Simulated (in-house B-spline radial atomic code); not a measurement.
Spin-orbit splittings of orbital energies (j = l + 1/2 less j = l - 1/2) and ratios of mean radii (lower j over upper j) along the 17-electron series, configuration [Ne] 3s2 3p5. Computed with an all-electron radial atomic-structure program (B-spline basis): Dirac-Hartree-Fock, average of the configuration, finite nuclei.

For ions that NIST doesn't list, the configuration is carried over from the isoelectronic series.

```json
{"ion": "Cn95+", "Z": "112", "splitting of 2p (eV)": "11022.4", "radius ratio of 2p": "0.70445", "splitting of 3p (eV)": "2996.7", "radius ratio of 3p": "0.82339"}
{"ion": "Fl97+", "Z": "114", "splitting of 2p (eV)": "12211.1", "radius ratio of 2p": "0.6896", "splitting of 3p (eV)": "3323.5", "radius ratio of 3p": "0.81385"}
{"ion": "Mc98+", "Z": "115", "splitting of 2p (eV)": "?", "radius ratio of 2p": "?", "splitting of 3p (eV)": "?", "radius ratio of 3p": "?"}
{"ion": "Lv99+", "Z": "116", "splitting of 2p (eV)": "?", "radius ratio of 2p": "?", "splitting of 3p (eV)": "?", "radius ratio of 3p": "?"}
{"ion": "Ts100+", "Z": "117", "splitting of 2p (eV)": "14251", "radius ratio of 2p": "0.66589", "splitting of 3p (eV)": "3883.3", "radius ratio of 3p": "0.79847"}
{"ion": "Og101+", "Z": "118", "splitting of 2p (eV)": "15008.9", "radius ratio of 2p": "0.65759", "splitting of 3p (eV)": "4090.89", "radius ratio of 3p": "0.79305"}
```

**Question.** Fill in the row of Mc98+.

**Answer.** splitting of 2p (eV): 12854.8; radius ratio of 2p: 0.68189; splitting of 3p (eV): 3500.31; radius ratio of 3p: 0.80886.

**Question.** Fill in the row of Lv99+.

**Answer.** splitting of 2p (eV): 13533.7; radius ratio of 2p: 0.67399; splitting of 3p (eV): 3686.63; radius ratio of 3p: 0.80375.

**Question.** With what power of Z does the column «splitting of 2p (eV)» change over this range?

**Answer.** A fit of the logarithm of its size against log Z from Z = 112 to 118 has slope 5.91. An unscreened hydrogenic electron would give 4 at low Z; screening makes the apparent power larger near the neutral end, and relativity raises it again at high Z.

Time and hardware: 6 timed runs behind this took 0.34 to 0.46 s of wall time each (median 0.39 s), on one thread (processor not recorded).
